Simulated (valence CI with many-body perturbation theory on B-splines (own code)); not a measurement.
Questions on Cm73+

Level of theory: valence CI with perturbative core correlation (CI+MBPT): five valence electrons over a frozen Dirac-Fock core [Ar], radial functions for each j: 7 s, 7 p, 8 d, 6 f, 4 g, 1 h, with the one-electron correlation potential Σ1 (screened to all orders), the two-electron term Σ2, the three-electron term Σ3, Breit, model QED; selected single and double excitations, second order for the rest (own B-spline code, finite nucleus).

No measured spectrum was set against this ion. As an estimate, large intervals hold to a few tenths of a per cent, small ones and those within an open d or f shell to about a per cent. The list stops below the first excitations out of the core. Only levels of the ground parity were solved; by the run's estimate the other parity begins above the list, which can be wrong where configurations are misplaced.

Levels are named by their leading jj configuration (3d3/2^4 stands for four electrons in 3d with j = 3/2), which in mixed levels can hold well under half, so a name can repeat and another be missing.

Rates and lifetimes use the calculated energies. Strong lines usually hold to 10 to 20 %, long lifetimes can be off by a factor of two.

Question: What is the ground level?

Answer: (3d3/2^4 3d5/2) J=5/2, composition 28 % 3d5 2D + 22 % 3d5 4P + 21 % 3d5 2F, g = 1.209.

Question: What is the ionisation energy?

Answer: 9182.8 eV; NIST lists 9180 ± 90 eV (theoretical).

Question: How well does LS coupling describe the low levels?

Answer: Among the lowest 10 levels the leading LS term, summed over configurations, holds 39 % on average. For single configurations the figures are 39 % in LS and 99 % in jj coupling. Terms mix most in the J = 5/2 level at 225.79 eV, where the leading one holds 28 %.

Timing: the calculation behind this took 65 s of wall time on one thread of Arm Neoverse V2. The host was shared with other jobs, which can slow a run.
